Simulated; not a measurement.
Reactions of BH8NOSi2 (`BO[SiH](N)[SiH3]`).

Computed with an electronic-structure code on PBE0-D4/def2-TZVP structures; ΔE is electronic, products minus reactants. CBS: MP2 limit from def2 TZ/QZ plus the TZ coupled-cluster correction, frozen cores. This one scheme is used for every species. DFT in def2-TZVPP. def2 core potentials past Kr. For Ge, Y outer-core shells are correlated without core-valence functions, which leaves a few kJ/mol of doubt a bond. Scalar relativity is left out up to krypton. Each species was taken in one conformer, which may not be the lowest.

| reaction | CCSD(T)/CBS(def2) (eV) |
| --- | --- |
| `BO[SiH](N)[SiH3]` + `C[N](C)[Y]([OH])[OH]` → `C[N](C)[Y]([OH])[O][SiH3]` + `BO[SiH2]N` | ? |
| `BO[SiH](N)[SiH3]` + NH₃ → `N[SiH](N)[SiH3]` + `BO` | 0.47 |
| `BO[SiH](N)[SiH3]` + `CCB(O)O` → `CCB(O)O[SiH3]` + `BO[SiH2]N` | -0.98 |
| `BO[SiH](N)[SiH3]` + `OC(S)S` → `OC(S)S[SiH3]` + `BO[SiH2]N` | -0.69 |
| `BO[SiH](N)[SiH3]` + `O[SiH3]` → `N[SiH]([SiH3])O[SiH3]` + `BO` | ? |
| `BO[SiH](N)[SiH3]` + `C[SiH](N)S` → `C[SiH](S)N[SiH3]` + `BO[SiH2]N` | -0.67 |
| `BO[SiH](N)[SiH3]` + `C=N` → `C=N[SiH](N)[SiH3]` + `BO` | 0.58 |
| `BO[SiH](N)[SiH3]` + `OCO` → `OCO[SiH3]` + `BO[SiH2]N` | -0.84 |
| `BO[SiH](N)[SiH3]` + `[OH][Ge][OH]` → `[OH][Ge][O][SiH3]` + `BO[SiH2]N` | ? |

(1) Fill in the missing values. (An estimate is asked.)

Largest T1 diagnostic: 0.015, for `[OH][Ge][OH]`.

Answers

(1) Computed: `BO[SiH](N)[SiH3]` + `C[N](C)[Y]([OH])[OH]` → `C[N](C)[Y]([OH])[O][SiH3]` + `BO[SiH2]N`: -1.26 eV; `BO[SiH](N)[SiH3]` + `O[SiH3]` → `N[SiH]([SiH3])O[SiH3]` + `BO`: -0.23 eV; `BO[SiH](N)[SiH3]` + `[OH][Ge][OH]` → `[OH][Ge][O][SiH3]` + `BO[SiH2]N`: -1.18 eV.

Wall-clock times of runs on species here (4 to 17 atoms): PBE0-D4/def2-TZVPP single point (21 runs), 0.46 to 22 s each on 2 to 4 threads, plus one NVIDIA H100 GPU for 5 of the runs; PBE0-D4/def2-TZVP vibrational analysis (12 runs), 7.5 s to 4.5 min each on 2 to 4 threads, plus one NVIDIA H100 GPU for one of the runs. They ran on various AMD EPYC, Arm Neoverse and Intel Xeon processors (where recorded). Some hosts and some GPUs were shared with other jobs. The program was a development build.
